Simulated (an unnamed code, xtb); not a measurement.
One start relaxed at several levels (xtb for GFN2-xTB, else the unnamed code in def2-TZVP with def2 ECPs; correlated levels with the program's default frozen cores; the unnamed code runs restricted): InCl3, start shape: trigonal planar.

```xyz
4

In     0.0000     0.0000     0.0000
Cl    -0.1289     1.7973    -1.6497
Cl    -1.9446    -0.5341     1.3790
Cl     2.0735    -1.2631     0.2707
```
Charge 0, spin multiplicity 1.

MP2 started from a stationary point reached with PBE0/def2-TZVP with def2 ECPs. Bonds are judged by distance (1.2 times the sum of covalent radii, 1.32 for bridging hydrogen, 1.5 where pieces are held stiffly; atoms across a flat four-ring of two O, N, S or halogen bridges, and doubly bridged s-block atoms, are not joined).

| level | first stationary point | lowering from it (kcal/mol) | final structure | point group | Cl–In bonds (Å) | lowest mode (cm⁻¹) | rough cost (core-s, shared machine) |
|---|---|---|---|---|---|---|---|
| GFN2-xTB | minimum | 0.0 | same bonds, trigonal planar | D3h | 2.296 | 79 | - |
| PBE | minimum | 0.0 | same bonds, trigonal planar | D3h | 2.317 | 86 | 40 |
| PBE0 | minimum | 0.0 | same bonds, trigonal planar | D3h | 2.294 | 90 | 90 |
| MP2 | minimum | 0.0 | same bonds, trigonal planar | D3h | 2.282 | 92 | 200 (from a pre-relaxed start) |
